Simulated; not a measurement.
Pu, 94 electrons, occupied as [Rn] 5f6 7s2. Method: Dirac Kohn-Sham, PBE, spin-unpolarised, spherical densities, finite nucleus; open shells fill j = l - 1/2 first; Fermi nuclear charge, rms radius 5.8948 fm; computed with a radial shooting solver on a logarithmic mesh with Libxc functionals.

Normalised radial functions P(r) = r R(r) (large component), r in bohr:

```
   r/bohr * 5d3/2, o 6p1/2 (the largest magnitude, 1.27, reaches the edge; | marks zero, & curves that meet)
 0.002013                             &
 0.002817                             *o
 0.003941                             *o
 0.005471                             *o
 0.007656                             * o
  0.01063                             *  o
  0.01487                             |* o
  0.02065                             | * o
  0.02889                             |  *o
  0.04043                             | o   *
  0.05612                            o|        *
  0.07853                         o   |          *
    0.109                        o    |       *
   0.1526                            *o
   0.2135                *            |      o
   0.2963               *             |    o
   0.4147                       o     |*
   0.5757                   o         |                    *
   0.8056                             |o                         *
    1.127                             |                &
    1.565                             |     *            o
     2.19                             |*          o
     3.04                             *   o
    4.254                             *o
    5.905                             &
    8.263                             &
    11.56                             &
    16.05                             &
```

5d3/2: eigenvalue -110.47 eV, 2 radial nodes at r = 0.149, 0.405 bohr, <r> = 0.829 bohr, 90 % of the charge inside 1.21 bohr. 6p1/2: eigenvalue -29.636 eV, 4 radial nodes at r = 0.0504, 0.149, 0.347, 0.783 bohr, <r> = 1.60 bohr, 90 % of the charge inside 2.31 bohr.

Cost: the calculation behind this needed 0.29 s of wall time on one thread (processor not recorded).
